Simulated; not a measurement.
An input meant for Hg(CN)2 (HgC₂N₂) (charge 0, singlet; scaled by 1.12).

```yaml
crystal:
  periodic: [false, false, false]
  atoms:
    - {symbol: Hg, position_ang: [0.002166, 0.001117, -0.000006]}
    - {symbol: C, position_ang: [0.003038, 0.013060, 2.273109]}
    - {symbol: N, position_ang: [-0.002454, 0.018933, 3.573909]}
    - {symbol: C, position_ang: [-0.000422, -0.011739, -2.273113]}
    - {symbol: N, position_ang: [-0.002328, -0.021382, -3.573899]}
basis:
  gaussian: {orbitals: def2-mTZVP}
hamiltonian: {xc: {name: M06-2X}, dispersion: d3bj}
output: {forces: true}
```

```sh
$ dft run in.yaml --threads 4 --pin off --events-out ev --progress --plain --max-ram 3916MiB
```

It prints (some lines left out):

```
Error: YAML parse error: error: line 11 column 19: hamiltonian.xc: no functional is named "M06-2X"; the names, which are not case-sensitive, are SVWN5, SPW92, PBE, PBE0, PBEsol, revPBE, revPBE0, RPBE, rPW86-PBE, HSE06, wPBEh, LC-wPBE, HISS, HF, BLYP, B3LYP, B3LYP5, BHLYP, CAM-B3LYP, r2SCAN, r2SCANh, r2SCAN0, r2SCAN50, B97, wB97, wB97X, wB97X-V, B97M-V, wB97M-V, B2PLYP, B2GP-PLYP, PBE0-DH, PBE-QIDH
 9 | basis:
10 |   gaussian: {orbitals: def2-mTZVP}
11 | hamiltonian: {xc: {name: M06-2X}, dispersion: d3bj}
12 | output: {forces: true}
```

Task: Something in this input is off. What?

Result: The method's name isn't one that the program takes here. The input was rejected before any iteration.

Cost: the calculation behind this (5 atoms in its input) lasted 0.05 s of wall time on 4 threads of Intel Xeon Platinum 8259CL. The host was shared, so the time is rough. The program was a development build.
